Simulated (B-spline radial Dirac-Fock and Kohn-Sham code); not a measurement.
## Fm²⁺: M5-N45N45 lines in intermediate coupling

System: fermium as Fm²⁺, 1s2 2s2 2p6 3s2 3p6 3d10 4s2 4p6 4d10 4f14 5s2 5p6 5d10 5f12 6s2 6p6.

Calculated with a radial atomic solver, using ΔSCF Dirac-Fock with Breit, self-energy and vacuum polarisation, finite nucleus, configuration average. The two-hole levels come from diagonalising the Coulomb interaction among the jj configurations; intensities are independent-particle Coulomb rates. Kinetic energies are from the vacuum level. The model has no electron correlation. Open outer shells are spectators and are not coupled to the holes.

| kinetic energy (eV) | J | leading jj holes (weight) | leading LS term (weight) |
| --- | --- | --- | --- |
| 2281.3 | 0 | N4N4 (1.00) | ³P0 (0.53) |
| 2294.7 | 2 | N4N4 (1.00) | ³F2 (0.63) |
| 2355.9 | 4 | N4N5 (1.00) | ¹G4 (0.84) |
| 2356.7 | 1 | N4N5 (1.00) | ³P1 (1.00) |
| 2359.0 | 2 | N4N5 (1.00) | ³P2 (0.51) |
| 2364.3 | 3 | N4N5 (1.00) | ³F3 (1.00) |
| 2413.7 | 0 | N5N5 (1.00) | ¹S0 (0.53) |
| 2425.0 | 2 | N5N5 (1.00) | ¹D2 (0.49) |
| 2429.7 | 4 | N5N5 (1.00) | ³F4 (0.84) |

The intensity is shared as follows: 2429.7 eV 26.7 %, 2355.9 eV 21.4 %, 2425.0 eV 18.9 %, 2364.3 eV 10.4 %, 2359.0 eV 10.0 %, 2356.7 eV 6.4 %, 2413.7 eV 5.6 %, 2294.7 eV 0.5 %, 2281.3 eV 0.2 %.

The strongest line, by its leading LS label ³F4, lies at 2429.7 eV. The mean weight of the leading component is 1.00 in jj and 0.71 in LS coupling, so jj labels describe these levels better.
